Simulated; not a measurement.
A nudged elastic band was laid between two geometries of GaH3O + H2 (7 atoms, charge 0, multiplicity 1).

Level of theory: RKS r2SCAN-D4/def2-SVP.

| Property | Result |
| --- | --- |
| movable images | 7 |
| climbing image | yes |
| spring | 5.0 eV/Å² |
| optimiser | quadratic models (default) |
| start path | through a guess of the saddle point |
| force threshold | 0.05 eV/Å |
| iteration limit | 60 |
| end points | relaxed |

Image 0:

```xyz
7
Properties=species:S:1:pos:R:3
Ga -0.046 -0.187 0.166
O -0.030 -0.667 1.892
H -0.907 -0.736 2.290
H 1.373 -0.140 -0.462
H -1.428 0.053 -0.520
H 0.086 2.436 0.565
H 0.192 2.104 1.242
```

Image 8:

```xyz
7
Properties=species:S:1:pos:R:3
Ga -0.003 0.495 -0.210
O 0.006 0.061 1.924
H -0.890 -0.199 2.185
H 1.352 -0.169 -0.625
H -1.357 -0.263 -0.481
H -0.062 2.060 -0.031
H 0.192 0.877 2.412
```

(1) Which bonds break or form, and what moves?

(2) Give the energies along the band, and the barrier.

(3) What is the geometry of the highest image?

(4) What are the harmonic wavenumbers there?

## Answers

(1) Bonds broken: H6–H7. Bonds formed: Ga1–H6, O2–H7. GaH3O + H2 becomes GaH5O.

(2) The forces met the threshold. The highest image is number 4 of 0 to 8, 0.76 eV above the first end and 0.95 eV above the last; the last end lies 0.19 eV below the first. A vibrational analysis at the climbing image gives one clearly imaginary mode, 1095i cm⁻¹: a first-order saddle point. The orbitals stay closed-shell, which can raise the energy where a bond breaks towards radicals; this wasn't checked here.

```csv
image,path coordinate (Å),energy (eV),H6–H7 (Å),Ga1–H6 (Å),O2–H7 (Å)
0,0.00,0.00,0.76,2.66,2.85
1,0.38,0.01,0.76,2.58,2.50
2,0.77,0.10,0.77,2.35,2.15
3,1.15,0.39,0.80,2.07,1.76
4,1.53,0.76,0.99,1.84,1.35
5,1.91,0.29,1.38,1.68,1.04
6,2.28,-0.04,1.83,1.60,0.98
7,2.66,-0.16,2.31,1.58,0.97
8,3.04,-0.19,2.73,1.58,0.97
```

(3) 
```xyz
7
Properties=species:S:1:pos:R:3
Ga 0.002 0.191 -0.026
O 0.033 -0.062 1.920
H -0.835 -0.278 2.290
H 1.408 -0.063 -0.625
H -1.421 0.002 -0.625
H 0.040 1.858 0.748
H 0.011 1.215 1.493
```

(4) 1095i, 438, 458, 537, 640, 708, 730, 759, 925, 1349, 1753, 1925, 2008, 2040, 3820 cm⁻¹.

Time of the run: 2.8 min on 1 thread of Arm Neoverse V1, on a shared host, peak memory 0.12 GiB.
